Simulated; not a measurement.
Compare A (`O[C]1([AlH2])CC1`) with its isomer B (`CO[CH]1[CH2][AlH]1`).

Computed with an electronic-structure code on PBE0-D4/def2-TZVP structures; ΔE is electronic, products minus reactants. CCSD(T)/CBS adds triple-zeta CCSD(T) − MP2 to the extrapolated MP2 energy (def2 sets, frozen cores). Functionals use def2-TZVPP. B3LYP here is the variant with VWN-RPA as its local correlation; programs differ in this. Each species was taken in one conformer, which may not be the lowest.

(1) Which isomer does CCSD(T)/CBS put lower? Give the gap. (Best estimate.)

(2) Give E(B) − E(A) in kJ/mol with B2PLYP, B3LYP, ωB97M-V, PBE0-D4, CCSD(T)/def2-TZVPP, CCSD/def2-TZVPP, HF/def2-TZVPP. (Best estimate.)

Largest T1 diagnostic: 0.012.

Results:

(1) Computed: A, by 94.2 kJ/mol.

(2) The program gave: B2PLYP 89.9, B3LYP 85.8, ωB97M-V 95.8, PBE0-D4 92.3, CCSD(T)/def2-TZVPP 94.5, CCSD/def2-TZVPP 97.7, HF/def2-TZVPP 109.5. None reverses the order clearly.

From PBE to PBE0 (25 % exact exchange), in def2-TZVPP and without D4, E(B) − E(A) moves by +10.1 kJ/mol. In def2-TZVPP, CCSD(T) changes the Hartree–Fock value by −15.0 kJ/mol (the triples alone add −3.2 kJ/mol) and MP2 changes it by −9.5 kJ/mol.

Wall times of runs on species here (12 atoms): PBE0-D4/def2-TZVPP single point (2 runs), 1.4 to 2.4 s each; CCSD(T)/def2-TZVPP single point (2 runs), 49 to 79 s each. They ran on 4 threads of AMD EPYC 9R45 or Intel Xeon Platinum 8488C. The hosts were shared with other jobs. The program was a development build.
